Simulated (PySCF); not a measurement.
CH₅ClGeO₂. Atoms are numbered in the order given.

```xyz
10

C      1.9898    -0.1708    -0.4765
Ge     0.0886     0.0794    -0.2621
O     -0.8867    -0.9051    -1.3750
O     -0.2712     1.7901    -0.5350
Cl    -0.5772    -0.4978     1.7409
H      2.2410    -0.1061    -1.5450
H      2.5232     0.6166     0.0738
H      2.2809    -1.1560    -0.0878
H     -1.5255    -1.4577    -0.9041
H     -1.2186     1.9701    -0.6064
```

Geometry: B3LYP-D3(BJ)/def2-SVP. This is a generated structure with no PubChem entry under its InChIKey; it may be hypothetical. The values are those of a single conformer.

Method: CAM-B3LYP/def2-TZVP in PySCF.

Atomic charges (e):

| atom | Löwdin | meta-Löwdin | IAO | Mulliken |
|---|---|---|---|---|
| C1 | -0.46 | -0.56 | -0.70 | -0.44 |
| Ge2 | 0.11 | 1.26 | 1.34 | 0.76 |
| O3 | -0.24 | -0.74 | -0.77 | -0.55 |
| O4 | -0.22 | -0.73 | -0.76 | -0.55 |
| Cl5 | 0.06 | -0.35 | -0.36 | -0.32 |
| H6 | 0.14 | 0.14 | 0.17 | 0.16 |
| H7 | 0.14 | 0.15 | 0.17 | 0.16 |
| H8 | 0.13 | 0.14 | 0.17 | 0.15 |
| H9 | 0.17 | 0.35 | 0.37 | 0.32 |
| H10 | 0.17 | 0.35 | 0.36 | 0.32 |
